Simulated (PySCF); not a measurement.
Choosing a molecule for a target property.

Species are written as SMILES; each is one conformer at its optimised geometry, gas phase, non-relativistic unless stated. Electronic properties by PySCF.

The conformers computed, where there is a choice (atom-mapped SMILES and torsion angles):
- `[CH3:1][CH2:2][PH2+:3][CH2:4][C:5]([CH3:6])([CH3:7])[CH3:8]`: C1–C2–P3–C4 180°, C2–P3–C4–C5 180°, P3–C4–C5–C6 61°
- `[F:1][C:2]([F:3])([F:4])[CH2:5][n:6]1[n:7][cH:8][c:9]([SiH3:10])[n:11]1`: F1–C2–C5–N6 179°, C2–C5–N6–N7 86°
- `[CH2:1]=[CH:2][N:3]([SiH3:4])[C@@H:5]([CH3:6])[CH2:7][CH2:8][CH3:9]`: C1–C2–N3–Si4 -2°, C2–N3–C5–C6 -62°, N3–C5–C7–C8 59°, C5–C7–C8–C9 177°
- `[CH3:1][PH+:2]([CH3:3])[CH2:4][C:5]([CH3:6])([CH3:7])[CH3:8]`: C1–P2–C4–C5 -146°, P2–C4–C5–C6 -49°
- `[CH3:1][C:2]([CH3:3])=[P:4][c:5]1[cH:6][cH:7][cH:8][cH:9][cH:10]1`: C2–P4–C5–C6 115°
- `[cH:1]1[cH:2][cH:3][c:4]([CH:5]2[CH2:6][PH:7][CH2:8]2)[cH:9][cH:10]1`: C3–C4–C5–C6 -124°
- `[CH3:1][CH2:2][P:3]([C:4](=[O:5])[O:6][CH3:7])[CH:8]1[CH2:9][CH2:10]1`: C1–C2–P3–C4 -175°, C2–P3–C4–O5 -25°, P3–C4–O6–C7 177°, C2–P3–C8–C9 102°
- `[SiH3:1][CH2:2][SiH2:3][c:4]1[cH:5][cH:6][cH:7][cH:8][cH:9]1`: Si1–C2–Si3–C4 -77°, C2–Si3–C4–C5 6°

Question: Wanted: HOMO–LUMO gap between 6 eV and 7 eV (PBE0/pcSseg-1) and smallest rotational constant below 0.67 GHz (GFN2-xTB), at GFN2-xTB geometries. Which candidate meets both?
A. `c1ccc(C2CPC2)cc1`
B. `CC(C)=Pc1ccccc1`
C. `C([C@@H](N([SiH3])C=C)C)CC`
D. `CC(C)(C[PH2+]CC)C`
E. `C[PH+](C)CC(C)(C)C`
F. `FC(F)(F)Cn1ncc([SiH3])n1`

Answer: A. Computed values:
| species | HOMO–LUMO gap | smallest rotational constant |
| --- | --- | --- |
| CC(C)=Pc1ccccc1 | 5.34 eV | 0.621 GHz |
| c1ccc(C2CPC2)cc1 | 6.38 eV | 0.561 GHz |
| C([C@@H](N([SiH3])C=C)C)CC | 6.62 eV | 0.786 GHz |
| FC(F)(F)Cn1ncc([SiH3])n1 | 7.45 eV | 0.442 GHz |
| CC(C)(C[PH2+]CC)C | 8.88 eV | 0.709 GHz |
| C[PH+](C)CC(C)(C)C | 9.29 eV | 0.886 GHz |

Question: Wanted: HOMO energy below -7.7 eV (PBE0/pcSseg-1) and dipole moment above 1 D (PBE0/pcSseg-1), at GFN2-xTB geometries. Which candidate meets both?
A. `C=CN([SiH3])[C@@H](C)CCC`
B. `FC(F)(F)CN1N=CC([SiH3])=N1`
C. `O(C)C(=O)P(C1CC1)CC`
D. `[SiH3]C[SiH2]C1=CC=CC=C1`

Answer: B. Computed values:
| species | HOMO energy | dipole moment |
| --- | --- | --- |
| FC(F)(F)CN1N=CC([SiH3])=N1 | -8.03 eV | 1.92 D |
| [SiH3]C[SiH2]C1=CC=CC=C1 | -7.37 eV | 0.65 D |
| O(C)C(=O)P(C1CC1)CC | -6.88 eV | 2.08 D |
| C=CN([SiH3])[C@@H](C)CCC | -5.85 eV | 1.50 D |

Run times: 8 timed runs behind this (PBE0/pcSseg-1 NMR shielding; inputs of 17 to 26 atoms) needed 50 s to 3.6 min of wall time each (median 77 s), on one thread of various Arm Neoverse and Intel Xeon processors (where recorded). Some hosts were shared with other jobs.
